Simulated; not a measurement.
Numerical settings for the lawrencium ion Lr+, [Rn] 5f14 7s2. All-electron calculation, scalar-relativistic Kohn-Sham, PBE, spin-unpolarised, spherical densities, point nucleus. Program: a radial shooting solver on a logarithmic mesh with Libxc functionals. The defaults (mesh step 0.008 in ln r, mesh end at 40 bohr or more with all orbitals vanishing there, Anderson mixing 0.5 over 9 steps, residual threshold near 1e-9 with the energy settled to 1e-9 hartree or 1e-11 of itself, here a cap of 61 iterations) give E = -37549.072 hartree and 7s at -11.472 eV in 16 iterations. Run on one thread of a shared host, so times are rough (Arm Neoverse N1): 0.28 s of CPU time, 0.28 s wall, 16 iterations on 2686 mesh points. Changes against that run (0 stands for a change within the tolerance of the run):

setting,iterations,converged,E (mhartree),e(7s) (meV),CPU (s)
mesh step in ln r 0.012,16,yes,0,0,0.2
mesh step in ln r 0.003,16,yes,0,0,0.71
mesh step in ln r 0.2,4,no,diverged,-,0.01
mesh end (bohr) 400,16,yes,0,0,0.28
mesh end (bohr) 1,14,level above zero,+4.43e+05,+1.74e+06,0.19
residual threshold 1e-13,22,yes,0,0,0.32
residual threshold 1e-16,61,no,0,0,0.51
mixing 0.2,18,yes,0,0,0.33
"linear mixing, mixing 1",61,no,+7.48e+05,-1e+06,2.8
"linear mixing, mixing 0.8",61,no,+4.46e+04,-6.31e+04,1.7
mixing history 20,19,yes,0,0,0.31
iteration cap 8,8,no,+0.0108,+1.28,0.16

Settled on a wrong energy, with an occupied level pushed above zero by the early mesh end: mesh end (bohr) 1 (+443 hartree). Apart from these: no run marked as converged misses the energy by more than 1 mhartree. A mesh that ends early acts as a hard wall.
